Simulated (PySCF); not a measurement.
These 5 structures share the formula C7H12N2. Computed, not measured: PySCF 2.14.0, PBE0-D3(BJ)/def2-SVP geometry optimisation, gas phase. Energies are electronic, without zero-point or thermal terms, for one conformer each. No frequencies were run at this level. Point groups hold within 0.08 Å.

**Question.** Order them by energy at this level, lowest first, and give relative energies in kJ/mol.
A. `[H]/[N:9]=[CH:8]/[CH2:7]/[CH:6]=[C:4](\[CH2:3][N:2]=[CH2:1])[CH3:5]` with C1–N2–C3–C4 124°, N2–C3–C4–C5 61°, C4–C6–C7–C8 80°, C6–C7–C8–N9 -116°
B. `[CH:1]#[C:2][CH2:3][NH:4]/[N:5]=[C:6](/[CH3:7])[CH2:8][CH3:9]` with C2–C3–N4–N5 -77°, C3–N4–N5–C6 158°, N5–C6–C8–C9 -83°
C. `[CH2:1]=[CH:2][N:3]1[CH2:4][CH2:5][CH2:6][N:7]1[CH:8]=[CH2:9]` with C1–C2–N3–C4 -23°, C6–N7–C8–C9 138°, C2–N3–C4–C5 -145°, N3–C4–C5–C6 23°, C4–C5–C6–N7 -37°, C5–C6–N7–C8 -91°
D. `[CH2:1]=[CH:2][C@H:3]1[CH:4]=[N:5][N:6]([CH2:7][CH3:8])[CH2:9]1` with C1–C2–C3–C4 120°, N5–N6–C7–C8 -68°, C2–C3–C4–N5 101°, C4–N5–N6–C7 157°, N5–N6–C9–C3 -26°, C2–C3–C9–N6 -92°
E. `CC(C)(C)c1cn[nH]c1`

**Answer.** E (0.0), D (158.0), A (178.3), C (201.1), B (293.9).

As drawn, the lowest has an aromatic ring and a quaternary carbon, which the highest lacks; the highest has a C≡C bond and a C=N bond, which the lowest lacks.

```
               SMILES      E (Eh)  E rel (kJ/mol)  dipole (D)  point group       A, B, C (MHz)
   CC(C)(C)c1cn[nH]c1  -382.75166             0.0        2.26           Cs    3115, 1179, 1053
  C=C[C@H]1C=NN(CC)C1  -382.69150           158.0        1.78           C1  4595, 902.1, 849.3
[H]/N=C/C/C=C(/C)CN=C  -382.68374           178.3        1.58           C1   1865, 1382, 877.7
        C=CN1CCCN1C=C  -382.67507           201.1        2.46           C1    2177, 1554, 1113
      C#CCN/N=C(/C)CC  -382.63971           293.9        1.88           C1  2373, 923.8, 833.7
```

Timing: 5 timed runs behind this (PBE0-D3(BJ)/def2-SVP geometry optimisation; inputs of 21 atoms) took 1.8 to 3.1 min of wall time each (median 2.9 min), on one thread of various Arm Neoverse and Intel Xeon processors (where recorded). Some hosts were shared with other jobs.
